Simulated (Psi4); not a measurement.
H4AlClN2 (SMILES [NH2][Al]([NH2])[Cl]), singlet, at a GFN2-xTB geometry (such geometries of metal compounds can be far from the true shape).

Psi4 was given this input:
```
memory 2 GB

molecule mol {
0 1
  Al    0.268407    0.233130    0.082318
  Cl   -1.223141   -1.062386   -0.375125
  N     0.351054    1.803406   -0.744858
  H    -0.293547    2.134609   -1.449508
  H     1.054527    2.507788   -0.582227
  N     1.476398   -0.216133    1.305320
  H     2.249988    0.362420    1.595689
  H     1.500990   -1.085859    1.819819
}

set basis cc-pvdz
set reference rhf
set freeze_core true

energy('qcisd(t)')
print_variables()
```

Q: Give the total energy at the level QCISD(T)/cc-pVDZ (Psi4).

A: -813.3910 Eh

Q: Estimate the nuclear repulsion energy that QCISD(T)/cc-pVDZ returns for this input.

A: 198.8150 Eh

Q: Roughly what does it cost on one core?

A: around 17 core-seconds (rough).
